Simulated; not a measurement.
Results of a calculation; reference values are marked as such.
Neutral neptunium, 93 electrons, occupied as [Rn] 5f4 6d1 7s2 (the NIST ground configuration). Code: a radial shooting solver on a logarithmic mesh with Libxc functionals. Model: scalar-relativistic Kohn-Sham, PBE, spin-polarised, spherical densities, finite nucleus; open shells are filled with parallel spins first (spin-orbit coupling, left out, can overturn this in heavy ions); Fermi nuclear charge, rms radius 5.7436 fm.

Normalised radial functions P(r) = r R(r), r in bohr:

r,6s down,6p up,5f down
0.002685,0.1156,0.0107,0.0000
0.004339,0.1314,0.0224,0.0000
0.007068,0.1225,0.0456,0.0000
0.01142,0.0638,0.0850,0.0002
0.01846,-0.0572,0.1371,0.0011
0.02983,-0.1832,0.1648,0.0056
0.0486,-0.1367,0.0782,0.0258
0.07853,0.1621,-0.1436,0.0942
0.1269,0.2235,-0.1935,0.2545
0.2068,-0.3020,0.2040,0.4318
0.3341,-0.0943,0.1831,0.2822
0.54,0.5622,-0.4442,-0.3406
0.8727,-0.3759,0.0117,-0.8558
1.422,-0.9914,0.8624,-0.7652
2.297,-0.3831,0.5994,-0.4027
3.713,-0.0370,0.1287,-0.1459
6.048,-0.0005,0.0068,-0.0357
9.775,0.0000,0.0000,-0.0049

6s down: eigenvalue -48.303 eV, 5 radial nodes at r = 0.0151, 0.0622, 0.160, 0.352, 0.762 bohr, <r> = 1.44 bohr, 90 % of the charge inside 2.05 bohr. 6p up: eigenvalue -24.728 eV, 4 radial nodes at r = 0.0586, 0.167, 0.383, 0.868 bohr, <r> = 1.77 bohr, 90 % of the charge inside 2.56 bohr. 5f down (empty): eigenvalue -2.794 eV, 1 radial node at r = 0.428 bohr, <r> = 1.44 bohr, 90 % of the charge inside 2.38 bohr.

The run behind this took 0.32 s (wall time) on one thread (processor not recorded).
